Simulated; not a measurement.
Th7+, 83 electrons, occupied as [Hg] 6p3.

Calculated with a radial shooting solver on a logarithmic mesh with Libxc functionals: scalar-relativistic Kohn-Sham, SCAN, spin-polarised, spherical densities, finite nucleus; open shells are filled with parallel spins first (spin-orbit coupling, left out, can overturn this in heavy ions); meta-GGA in the generalised Kohn-Sham scheme; Fermi nuclear charge, rms radius 5.7848 fm.

Energy parts (eV):
total: -719118.52
kinetic: 837406.23
electron-nucleus: -1806190.11
Hartree: 261976.73
exchange-correlation: -12311.37

Orbitals (lengths in bohr, moments of r in powers of bohr; r(90%) holds 90 % of the orbital's charge):
orbital,occ.,eigenvalue (eV),r(90%),<r^4>,<r^2>
1s up,1,-110111.6,0.0261,2.203e-07,0.0002786
1s down,1,-110111.5,0.0261,2.203e-07,0.0002786
2s up,1,-20519.41,0.0924,0.00003045,0.004170
2s down,1,-20519.31,0.0924,0.00003045,0.004170
2p up,3,-17190.99,0.0897,0.00002716,0.003689
2p down,3,-17190.84,0.0897,0.00002716,0.003689
3s up,1,-5217.861,0.224,0.001075,0.02669
3s down,1,-5217.746,0.224,0.001075,0.02669
3p up,3,-4284.249,0.234,0.001264,0.02841
3p down,3,-4284.117,0.234,0.001264,0.02841
3d up,5,-3442.202,0.220,0.0009774,0.02367
3d down,5,-3442.055,0.220,0.0009773,0.02367
4s up,1,-1378.867,0.474,0.02198,0.1240
4s down,1,-1378.720,0.474,0.02199,0.1240
4p up,3,-1072.301,0.514,0.03022,0.1439
4p down,3,-1072.171,0.514,0.03022,0.1438
4d up,5,-752.2924,0.548,0.03853,0.1579
4d down,5,-752.1051,0.548,0.03852,0.1579
4f up,7,-410.9899,0.575,0.04676,0.1609
4f down,7,-410.7318,0.575,0.04673,0.1608
5s up,1,-364.6891,0.983,0.4134,0.5429
5s down,1,-364.6576,0.986,0.4155,0.5448
5p up,3,-271.1831,1.11,0.6747,0.6869
5p down,3,-271.3089,1.11,0.6701,0.6862
5d up,5,-169.1196,1.34,1.399,0.9641
5d down,5,-168.6928,1.33,1.344,0.9493
6s up,1,-120.6204,2.06,7.940,2.405
6s down,1,-116.4067,2.04,7.607,2.352
6p up,3,-94.5966,2.36,13.63,3.151

The highest occupied level is 6p up at -94.597 eV. The electron density at the nucleus is 5.726e+06 e/bohr^3 (large components only). Summed over all electrons, <r^2> = 34.42 bohr^2, which gives a Langevin (diamagnetic) susceptibility term of -27.3 x 10^-6 cm^3/mol. The density falls to 0.001 e/bohr^3 at r = 3.08 bohr. The spin density at the nucleus is -27.83 e/bohr^3 (1s -2.63, 2s 1.11, 3s 5.43, 4s 8.48, 5s 28.44, 6s -68.66). For comparison, the ionisation energy in NIST's Atomic Spectra Database is 95 eV (theoretical). In exact Kohn-Sham theory the highest level is minus the ionisation energy, but local and semilocal functionals leave it too shallow, through self-interaction and a potential that decays too fast; potentials with the right tail come closer.

Empty levels of this run are not shown, since the potential may be unsettled where no density lies.

Cost: the run behind this took 0.45 s of wall time on one thread (processor not recorded).
